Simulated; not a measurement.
Values are calculated unless marked as measured or tabulated.
Sb V, 47 electrons, occupied as [Kr] 4d10 5s1.

Code: a radial shooting solver on a logarithmic mesh with Libxc functionals. Model: scalar-relativistic Kohn-Sham, SCAN, spin-polarised, spherical densities, finite nucleus; open shells are filled with parallel spins first (spin-orbit coupling, left out, can overturn this in heavy ions); meta-GGA in the generalised Kohn-Sham scheme; Fermi nuclear charge, rms radius 4.6802 fm.

Energy parts (eV):
| part | energy |
|---|---|
| total | -176307.284 |
| kinetic | 184402.158 |
| electron-nucleus | -424357.950 |
| Hartree | 68274.198 |
| exchange-correlation | -4625.690 |

Orbitals (lengths in bohr, moments of r in powers of bohr):
| orbital | occ. | eigenvalue (eV) | <r> |
|---|---|---|---|
| 1s up | 1 | -30403.11 | 0.02842 |
| 1s down | 1 | -30403.04 | 0.02842 |
| 2s up | 1 | -4680.094 | 0.1225 |
| 2s down | 1 | -4680.060 | 0.1225 |
| 2p up | 3 | -4202.285 | 0.1071 |
| 2p down | 3 | -4202.238 | 0.1071 |
| 3s up | 1 | -959.2228 | 0.3297 |
| 3s down | 1 | -959.1798 | 0.3297 |
| 3p up | 3 | -802.1062 | 0.3283 |
| 3p down | 3 | -802.0495 | 0.3283 |
| 3d up | 5 | -563.2796 | 0.3054 |
| 3d down | 5 | -563.2147 | 0.3054 |
| 4s up | 1 | -195.7661 | 0.7914 |
| 4s down | 1 | -195.6485 | 0.7917 |
| 4p up | 3 | -147.3967 | 0.8514 |
| 4p down | 3 | -147.2883 | 0.8506 |
| 4d up | 5 | -76.7751 | 1.015 |
| 4d down | 5 | -76.4153 | 1.005 |
| 5s up | 1 | -50.7349 | 1.941 |

The highest occupied level is 5s up at -50.735 eV. Summed over all electrons, <r^2> = 24.74 bohr^2, which gives a Langevin (diamagnetic) susceptibility term of -19.6 x 10^-6 cm^3/mol. The spin density at the nucleus is 69.18 e/bohr^3 (1s 0.31, 2s 0.16, 3s 0.17, 4s 0.93, 5s 67.61). Spin moment in Bohr magnetons: 1. The electron density at the nucleus is 2.15e+05 e/bohr^3 (large components only).

Empty levels of this run are not shown, since the potential may be unsettled where no density lies.

Timing: the calculation behind this took 0.34 s of wall time on one thread (processor not recorded).
